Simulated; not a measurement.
`C[N]([SiH3])[ZnH]` + `FC1CC1` → `F[C@H]1C[C@@H]1[ZnH]` + `CN[SiH3]` at 298.15 K and 1 bar (formal exchange of groups at a Zn–N bond).

Isolated molecules relaxed with PBE0-D4/def2-TZVP; ΔE leaves out vibrations. CCSD(T)/CBS is the MP2 limit (def2-TZVPP, def2-QZVPP) plus CCSD(T) − MP2 in def2-TZVPP, frozen cores. Scalar relativity is left out up to krypton.

| species | CCSD(T)/CBS energy (Eh) | H − E (kJ/mol) | S (J/(mol·K)) |
| --- | --- | --- | --- |
| `C[N]([SiH3])[ZnH]` | -2164.42679 | 218.2 | 356.6 |
| `FC1CC1` | -216.91305 | 206.6 | 271.7 |
| `F[C@H]1C[C@@H]1[ZnH]` | -1995.27171 | 200.4 | 326.5 |
| `CN[SiH3]` | -386.04948 | 224.3 | 300.3 |

H − E and S are ideal-gas, rigid-rotor, harmonic terms from PBE0-D4/def2-TZVP, for one conformer and one mirror image of each species. 1 Eh = 2625.50 kJ/mol, R = 8.31446 J/(mol·K).

Q: By hand: ΔE, ΔH, ΔS and ΔG.

A: ΔE = (-1995.27171) + (-386.04948) − (-2164.42679) − (-216.91305) = 0.01865 Eh = 49.0 kJ/mol. Δ(H − E) = 200.4 + 224.3 − 218.2 − 206.6 = -0.1, so ΔH = 48.9 kJ/mol. ΔS = 326.5 + 300.3 − 356.6 − 271.7 = -1.5 J/(mol·K). ΔG = 48.9 − 298.15 × (-1.5)/1000 = 49.3 kJ/mol.

Q: By hand: the equilibrium constant, and the temperature at which ΔG would vanish if ΔH and ΔS stayed fixed.

A: log₁₀ K = −ΔG/(RT ln 10) = -8.6. ΔH and −TΔS have one sign here, so there is no such temperature. One of them is within its doubt of zero, so this could turn.

The number of gas molecules stays the same, so ΔS is small and ΔH decides. A doubt of 5 kJ/mol in ΔE shifts log₁₀ K by 0.9 here. Other conformers and mirror images would add mixing entropy, several J/(mol·K) or more a flexible species. These are equilibria of isolated gas molecules and say nothing of rates. Largest T1 diagnostic: 0.015 (customary marks: 0.02 for closed shells, 0.045 for open ones).

Wall-clock times of runs on species here (9 to 11 atoms): PBE0-D4/def2-TZVPP single point (4 runs), 1.9 to 5.5 s each on 2 to 4 threads; PBE0-D4/def2-TZVP relaxation (4 runs), 18 to 33 s each on 2 to 4 threads; MP2/def2-QZVPP single point (2 runs), 21 to 35 s each on 2 threads; CCSD(T)/def2-TZVPP single point (2 runs), 25 to 53 s each on 2 threads; PBE0-D4/def2-TZVP vibrational analysis (4 runs), 61 s to 2.8 min each on 2 to 4 threads. They ran on Intel Xeon 6985P-C or Intel Xeon at 2.6 GHz (where recorded). Some hosts were shared with other jobs. The program was a development build.
